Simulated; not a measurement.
`CB(Cl)Cl` → `ClBCl` + `[CH2]` (triplet) at 500 K and 1 bar (formal loss of a carbene).

Gas-phase electronic energies from the program, PBE0-D4/def2-TZVP geometries. CBS: MP2 limit from def2 TZ/QZ plus the TZ coupled-cluster correction, frozen cores. This one scheme is used for every species. Triplets are unrestricted, without spin–orbit coupling.

| species | CCSD(T)/CBS energy (Eh) | H − E (kJ/mol) | S (J/(mol·K)) |
| --- | --- | --- | --- |
| `CB(Cl)Cl` | -984.30310 | 146.9 | 364.5 |
| `ClBCl` | -945.02167 | 62.1 | 296.7 |
| `[CH2]` (triplet) | -39.09499 | 62.7 | 213.9 |

H − E and S are ideal-gas, rigid-rotor, harmonic terms from PBE0-D4/def2-TZVP, with the whole ground term of open shells counted as degenerate. 1 Eh = 2625.50 kJ/mol, R = 8.31446 J/(mol·K).

Question: By hand: ΔE, ΔH, ΔS and ΔG.

Answer: ΔE = (-945.02167) + (-39.09499) − (-984.30310) = 0.18644 Eh = 489.5 kJ/mol. Δ(H − E) = 62.1 + 62.7 − 146.9 = -22.1, so ΔH = 467.4 kJ/mol. ΔS = 296.7 + 213.9 − 364.5 = 146.1 J/(mol·K). ΔG = 467.4 − 500 × (146.1)/1000 = 394.3 kJ/mol.

Question: By hand: the equilibrium constant, and the temperature at which ΔG would vanish if ΔH and ΔS stayed fixed.

Answer: log₁₀ K = −ΔG/(RT ln 10) = -41.2. ΔG = 0 at ΔH/ΔS = 3199 K, far beyond where these terms or the molecules hold.

The number of gas molecules changes by +1, which sets the sign of ΔS. A doubt of 5 kJ/mol in ΔE shifts log₁₀ K by 0.5 here. Modes under 60 cm⁻¹, often nearly free rotors, make the harmonic entropy too high. A triplet takes part, so the spin changes. These are equilibria of isolated gas molecules and say nothing of rates. Largest T1 diagnostic: 0.012 (customary marks: 0.02 for closed shells, 0.045 for open ones).

Wall-clock times of runs on species here (3 to 7 atoms): PBE0-D4/def2-TZVP relaxation (3 runs), 2.4 to 51 s each; PBE0-D4/def2-TZVP vibrational analysis (3 runs), 1.9 to 52 s each. They ran on 2 to 4 threads of AMD EPYC 7R13 or Arm Neoverse V1. The hosts were shared, and the program was a development build.
